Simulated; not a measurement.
Reactions of `O[Si](F)(F)CCl`.

Gas-phase electronic energies from the program, PBE0-D4/def2-TZVP geometries. CCSD(T)/CBS adds triple-zeta CCSD(T) − MP2 to the extrapolated MP2 energy (def2 sets, frozen cores). This one scheme is used for every species, atoms too. No spin–orbit coupling; open shells (•) take unrestricted orbitals. Spin–orbit coupling would lower the free atoms: a little for Cl. Elements past krypton have def2 core potentials. For Sn outer-core shells are correlated without core-valence functions, so the limit isn't a true one: a few kJ/mol of doubt a bond, and 10 to 20 or more in all where bonds break to atoms. One conformer a species, not always the lowest. Close contacts that the SMILES don't draw, and that count in the energies: Cl···Al 2.57 Å in `O[Si](F)([AlH2])CCl`.

Question: Order these by ΔE at CCSD(T)/CBS, lowest first. (An estimate is asked.)
A. `O[Si](F)(F)CCl` + H₂ → `C[Si](O)(F)F` + HCl
B. `O[Si](F)(F)CCl` + `[AlH3]` → `O[Si](F)([AlH2])CCl` + H–F
C. `O[Si](F)(F)CCl` + `[SiH3][SnH3]` → `[SiH3][SnH2][CH2]Cl` + `O[SiH](F)F`
D. `O[Si](F)(F)CCl` + H₂ → `O[SiH](F)F` + `CCl`
E. `O[Si](F)(F)CCl` → `FCCl` + `O[Si]F`
F. `O[Si](F)(F)CCl` → `[CH2][Si](O)(F)F`• + Cl•
G. `O[Si](F)(F)CCl` + CH₃OH → `CO[Si](O)(F)F` + `CCl`
H. `O[Si](F)(F)CCl` + `O[SiH](O)O` → `O[SiH](O)O[Si](O)(F)F` + `CCl`

Answer: H (-142.0 kJ/mol), G (-119.4 kJ/mol), A (-106.4 kJ/mol), D (-23.9 kJ/mol), C (+14.6 kJ/mol), B (+146.8 kJ/mol), F (+344.6 kJ/mol), E (+382.2 kJ/mol).

Largest T1 diagnostic: 0.015, for `O[Si]F`.

Wall times of runs on species here (2 to 12 atoms): PBE0-D4/def2-TZVP relaxation (17 runs), 0.15 s to 2.5 min each on 2 to 4 threads, plus one NVIDIA H100 GPU for one of the runs; PBE0-D4/def2-TZVP vibrational analysis (16 runs), 0.15 s to 4.8 min each on 2 to 4 threads. They ran on various AMD EPYC and Arm Neoverse processors (where recorded). Some hosts and some GPUs were shared, so the times are rough. The program was a development build.
